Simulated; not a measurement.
C4H3F3 can be A, `FC1=CCC1(F)F`, or B, `C=C(F)/C(F)=C/F`.

Calculated with an electronic-structure code (gas phase, PBE0-D4/def2-TZVP geometries, no zero-point term in ΔE). CCSD(T)/CBS is the MP2 limit (def2-TZVPP, def2-QZVPP) plus CCSD(T) − MP2 in def2-TZVPP, frozen cores. DFT in def2-TZVPP. B3LYP here is the variant with VWN-RPA as its local correlation; programs differ in this. Each species was taken in one conformer, which may not be the lowest.

Problem. Which isomer does CCSD(T)/CBS put lower? Give the gap. (An estimate is asked.)

Solution. The calculation gave: A, by 13.0 kJ/mol.

Problem. Give E(B) − E(A) in kJ/mol with CCSD/def2-TZVPP, B2PLYP, LDA (SPW92), B3LYP, PBE0-D4, B3LYP-D4, CCSD(T)/def2-SVP. (Estimate.)

Solution. The calculation gave: CCSD/def2-TZVPP 13.8, B2PLYP -0.3, LDA (SPW92) 18.0, B3LYP -11.7, PBE0-D4 17.7, B3LYP-D4 -10.3, CCSD(T)/def2-SVP 11.8. The order is the other way round with B3LYP, B3LYP-D4.

Problem. Does the order hold for the free energy at 298.15 K (harmonic terms from PBE0-D4)? (Estimate.)

Solution. Computed: Yes: G(B) − G(A) = +6.1 kJ/mol, for one conformer each.

Largest T1 diagnostic: 0.013.

From r2SCAN to r2SCAN0 (25 % exact exchange), in def2-TZVPP and without D4, E(B) − E(A) moves by +11.9 kJ/mol. Leaving LDA and LC-ωPBE aside and taking each functional with its dispersion term where it has one, the values, not all of them listed here, spread over 49.5 kJ/mol, from BLYP-D4 to PBE-QIDH. LDA lies +13.4 kJ/mol from PBE without D4.

Wall times of runs on species here (10 atoms): BLYP-D4/def2-TZVPP single point (2 runs), 2.4 to 2.8 s each; B3LYP-D4/def2-TZVPP single point (2 runs), 4.8 to 4.9 s each; MP2/def2-QZVPP single point (2 runs), 29 s each; CCSD(T)/def2-TZVPP single point (2 runs), 5.6 to 5.9 min each. They ran on 4 threads of Arm Neoverse V1. The hosts were shared with other jobs. The program was a development build.
